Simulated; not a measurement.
Sr22+, configuration [He] 2s2 2p5.5 3s2 3p4 4s0.5 (fractional occupations, a model configuration). Calculated with a radial shooting solver on a logarithmic mesh with Libxc functionals: Dirac Kohn-Sham, LDA (Slater exchange, Perdew-Wang correlation), spin-unpolarised, spherical densities, finite nucleus; open shells fill j = l - 1/2 first; Fermi nuclear charge, rms radius 4.224 fm.

Radial electron density D(r) = 4 pi r^2 rho(r):

| r (bohr) | D(r) (e/bohr) |
|---|---|
| 0.002403 | 2.859 |
| 0.003055 | 4.316 |
| 0.003883 | 6.427 |
| 0.004936 | 9.409 |
| 0.006275 | 13.48 |
| 0.007978 | 18.79 |
| 0.01022 | 25.53 |
| 0.013 | 32.85 |
| 0.01652 | 40.00 |
| 0.021 | 45.53 |
| 0.0267 | 47.85 |
| 0.03394 | 46.22 |
| 0.04315 | 41.94 |
| 0.05485 | 38.66 |
| 0.06973 | 40.39 |
| 0.08864 | 47.25 |
| 0.1127 | 52.80 |
| 0.1433 | 48.48 |
| 0.1821 | 33.90 |
| 0.2315 | 20.42 |
| 0.2943 | 17.63 |
| 0.3741 | 19.36 |
| 0.4794 | 14.61 |
| 0.6095 | 6.533 |
| 0.7748 | 2.188 |
| 0.985 | 0.8061 |
| 1.252 | 0.1995 |
| 1.592 | 0.01883 |
| 2.024 | 0.0005033 |

D(r) has 3 maxima, at r = 0.0271, 0.117, 0.368 bohr, and minima at 0.0580, 0.278 bohr, inside which lie 2.12, 9.96 electrons.

The run behind this needed 0.09 s on one thread (processor not recorded).
